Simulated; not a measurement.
Reactions of CH$_{9}$BSSi$_{2}$ (`[SiH3]BCS[SiH3]`).

Computed with an electronic-structure code on PBE0-D4/def2-TZVP structures; ΔE is electronic, products minus reactants. CCSD(T)/CBS is the MP2 limit (def2-TZVPP, def2-QZVPP) plus CCSD(T) − MP2 in def2-TZVPP, frozen cores. This one scheme is used for every species. Functionals use def2-TZVPP. Triplets are unrestricted, without spin–orbit coupling. For Br outer-core shells are correlated without core-valence functions, which leaves a few kJ/mol of doubt a bond. Scalar relativity is left out up to krypton. One conformer a species, not always the lowest. Close contacts that the SMILES don't draw, and that count in the energies: Br···B 2.29 Å in `[SiH3]BCBr`.

```tsv
reaction	CCSD(T)/CBS(def2) (kJ/mol)
`[SiH3]BCS[SiH3]` + H₂O → `OCB[SiH3]` + `[SiH3]S`	?
`[SiH3]BCS[SiH3]` → `BS[SiH2][SiH2]C`	-165
`[SiH3]BCS[SiH3]` → `[SiH3]BS[SiH3]` + `[CH2]` (triplet)	?
`[SiH3]BCS[SiH3]` + H₂O → `OBCS[SiH3]` + SiH₄	-162
`[SiH3]BCS[SiH3]` + `C=[N][AlH][SiH3]` → `[SiH3][BH][AlH][SiH3]` + `C=NCS[SiH3]`	149
`[SiH3]BCS[SiH3]` + HBr → `[SiH3]BCBr` + `[SiH3]S`	?
`[SiH3]BCS[SiH3]` + `BC(C)C` → `BC(C)B[SiH3]` + `CCS[SiH3]`	-25
`[SiH3]BCS[SiH3]` → `BC([SiH3])S[SiH3]`	-28
`[SiH3]BCS[SiH3]` + `OCS` → `[SiH3]BOCS` + `CS[SiH3]`	-146
`[SiH3]BCS[SiH3]` + `[SiH3]S` → `[SiH3]BS[SiH3]` + `CS[SiH3]`	-97
```

Task: Fill in the missing values. (Best estimate.)

Result: The calculation gave: `[SiH3]BCS[SiH3]` + H₂O → `OCB[SiH3]` + `[SiH3]S`: +51.1 kJ/mol; `[SiH3]BCS[SiH3]` → `[SiH3]BS[SiH3]` + `[CH2]` (triplet): +326.5 kJ/mol; `[SiH3]BCS[SiH3]` + HBr → `[SiH3]BCBr` + `[SiH3]S`: -20.9 kJ/mol.

Largest T1 diagnostic: 0.015, for `C=[N][AlH][SiH3]`.

Wall-clock times of runs on species here (2 to 15 atoms): PBE0-D4/def2-TZVPP single point (21 runs), 0.2 to 7.5 s each; MP2/def2-QZVPP single point (16 runs), 5.5 to 60 s each; PBE0-D4/def2-TZVP relaxation (21 runs), 0.8 s to 3.9 min each; PBE0-D4/def2-TZVP vibrational analysis (15 runs), 0.8 s to 6.6 min each. They ran on 2 to 4 threads of various AMD EPYC, Arm Neoverse and Intel Xeon processors (where recorded). Some hosts were shared with other jobs. The program was a development build.
